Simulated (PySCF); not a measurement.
A PySCF script (with the pyscf-properties extension) for the NMR shieldings of `[F][GeH2][SiH2][SiH3]`, FGeH7Si2, on a GFN2-xTB geometry:

```python
import basis_set_exchange as bse
import numpy as np
from pyscf import gto, dft
from pyscf.prop import nmr

atoms = """
F     1.130656    1.533229    1.350476
Ge    1.896554    0.369787    0.234753
Si    0.058075   -0.789208   -0.695416
Si   -1.961251    0.035190    0.111445
H     2.751776    1.362015   -0.547418
H     2.879622   -0.250056    1.223061
H     0.305743   -2.209680   -0.405214
H     0.229619   -0.681713   -2.151696
H    -3.080812   -0.546885   -0.637320
H    -2.155598   -0.308852    1.521704
H    -2.048961    1.488843   -0.030339
"""
names = dict.fromkeys(["F", "Ge", "Si", "H"], "pcSseg-1")
basis = {el: gto.basis.parse(bse.get_basis(n, elements=[el], fmt="nwchem")) for el, n in names.items()}
mol = gto.M(atom=atoms, basis=basis, charge=0, verbose=0)
mf = dft.RKS(mol, xc="PBE0")
mf.grids.level = 2
mf.grids.alignment = dft.numint.BLKSIZE   # the property module wants whole blocks of grid points
mf.conv_tol = 1e-9
mf.kernel()

calc = nmr.RKS(mf)   # GIAO
C = mf.mo_coeff
Co = C[:, mf.mo_occ > 0]
resp = mf.gen_response(singlet=True, hermi=2)
def vind(x):   # induced exchange potential for any number of trial vectors
    d = np.einsum("pi,xij,qj->xpq", C, 2 * x.reshape(-1, C.shape[1], Co.shape[1]), Co, optimize=True)
    return np.einsum("xpq,pi,qj->xij", resp(d - d.transpose(0, 2, 1)), C, Co, optimize=True).ravel()
mo1, _ = nmr.rhf.solve_mo1(calc, with_cphf=vind)
sigma = calc.kernel(mo1)
for i, s in enumerate(sigma):   # ppm
    w = np.linalg.eigvalsh((s + s.T) / 2)
    print("%2d %-2s iso %8.1f  s11 %8.1f  s22 %8.1f  s33 %8.1f" % (i, mol.atom_pure_symbol(i), w.mean(), *w))
```

Q: What are the results?

A: 
```
 0 F  iso    456.7  s11    382.4  s22    485.6  s33    502.2
 1 Ge iso   1304.4  s11   1077.8  s22   1238.3  s33   1597.3
 2 Si iso    465.9  s11    436.3  s22    471.7  s33    489.6
 3 Si iso    463.6  s11    459.7  s22    461.4  s33    469.6
 4 H  iso     25.5  s11     19.0  s22     21.5  s33     36.0
 5 H  iso     25.5  s11     19.0  s22     21.5  s33     36.0
 6 H  iso     28.0  s11     24.1  s22     25.7  s33     34.2
 7 H  iso     28.1  s11     24.1  s22     25.8  s33     34.2
 8 H  iso     28.0  s11     24.5  s22     25.5  s33     34.1
 9 H  iso     28.0  s11     24.5  s22     26.0  s33     33.5
10 H  iso     27.9  s11     24.1  s22     26.5  s33     33.2
```

These numbers come from an equivalent density-fitted implementation of the same equations, which agrees with the script to about 0.01 ppm for H and up to a few tenths of a ppm for heavy atoms, so last digits may differ.

Relativistic effects, spin–orbit coupling among them, are left out; they matter for Ge and for the light atoms bonded to it.

Size and cost of the density-fitted run: 141 basis functions, 31 s wall time on 1 thread of an Arm Neoverse N1, shared host; peak memory 0.79 GiB.
